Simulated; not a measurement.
`Cl[SiH](Cl)[GeH3]` + CH₃OH → `CO[SiH](Cl)Cl` + GeH₄ at 298.15 K and 1 bar (cleavage of the Si–Ge bond).

Program: an electronic-structure code. Geometries: PBE0-D4/def2-TZVP. ΔE: electronic, gas phase. CCSD(T)/CBS adds triple-zeta CCSD(T) − MP2 to the extrapolated MP2 energy (def2 sets, frozen cores). This one scheme is used for every species. For Ge outer-core shells are correlated without core-valence functions, which leaves a few kJ/mol of doubt a bond. Scalar relativity is left out up to krypton. Each species was taken in one conformer, which may not be the lowest.

```tsv
species	CCSD(T)/CBS energy (Eh)	H − E (kJ/mol)	S (J/(mol·K))
`Cl[SiH](Cl)[GeH3]`	-3287.25008	115.4	368.7
CH₃OH	-115.61712	146.3	238.2
`CO[SiH](Cl)Cl`	-1324.41131	166.5	360.8
GeH₄	-2078.49493	88.5	217.3
```

H − E and S are ideal-gas, rigid-rotor, harmonic terms from PBE0-D4/def2-TZVP, for one conformer and one mirror image of each species. 1 Eh = 2625.50 kJ/mol, R = 8.31446 J/(mol·K).

Q: By hand: ΔE, ΔH, ΔS and ΔG.

A: ΔE = (-1324.41131) + (-2078.49493) − (-3287.25008) − (-115.61712) = -0.03904 Eh = -102.5 kJ/mol. Δ(H − E) = 166.5 + 88.5 − 115.4 − 146.3 = -6.7, so ΔH = -109.2 kJ/mol. ΔS = 360.8 + 217.3 − 368.7 − 238.2 = -28.8 J/(mol·K). ΔG = -109.2 − 298.15 × (-28.8)/1000 = -100.6 kJ/mol.

Q: By hand: the equilibrium constant, and the temperature at which ΔG would vanish if ΔH and ΔS stayed fixed.

A: log₁₀ K = −ΔG/(RT ln 10) = 17.6. ΔG = 0 at ΔH/ΔS = 3792 K, far beyond where these terms or the molecules hold.

ΔH outweighs TΔS. A doubt of 5 kJ/mol in ΔE shifts log₁₀ K by 0.9 here. Other conformers and mirror images would add mixing entropy, several J/(mol·K) or more a flexible species. These are equilibria of isolated gas molecules and say nothing of rates. Largest T1 diagnostic: 0.012 (customary marks: 0.02 for closed shells, 0.045 for open ones).

Wall times of runs on species here (5 to 9 atoms): PBE0-D4/def2-TZVP relaxation (4 runs), 2.5 to 27 s each; PBE0-D4/def2-TZVP vibrational analysis (4 runs), 17 s to 2.3 min each. They ran on 2 to 4 threads of Arm Neoverse V1 or Intel Xeon at 2.8 GHz (where recorded). Some hosts were shared, and the program was a development build.
